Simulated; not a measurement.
Values are calculated unless marked as measured or tabulated.
Ac82+, 7 electrons, occupied as [He] 2s2 2p3. Code: a radial shooting solver on a logarithmic mesh with Libxc functionals. Model: scalar-relativistic Kohn-Sham, LDA (Slater exchange, VWN5 correlation), spin-polarised, spherical densities, finite nucleus; open shells are filled with parallel spins first (spin-orbit coupling, left out, can overturn this in heavy ions); Fermi nuclear charge, rms radius 5.6697 fm.

Unscreened Slater integrals over Kohn-Sham orbitals (eV). They are taken over the spin-up orbitals.

integral    value
F0(2p,2p)  461.34
F2(2p,2p)  217.74
F0(2p,2s)  435.47
G1(2p,2s)  251.48
F0(2p,1s)  629.84
G1(2p,1s)  122.00
F0(2s,2s)  419.97
F0(2s,1s)  599.94
G0(2s,1s)  65.273
F0(1s,1s)  1821.9

Derived for the open shells (J is the average intra-shell exchange parameter used in DFT+U). 2p: J = F2/5 = 43.55 eV.

Timing: the calculation behind this took 0.06 s of wall time on one thread (processor not recorded).
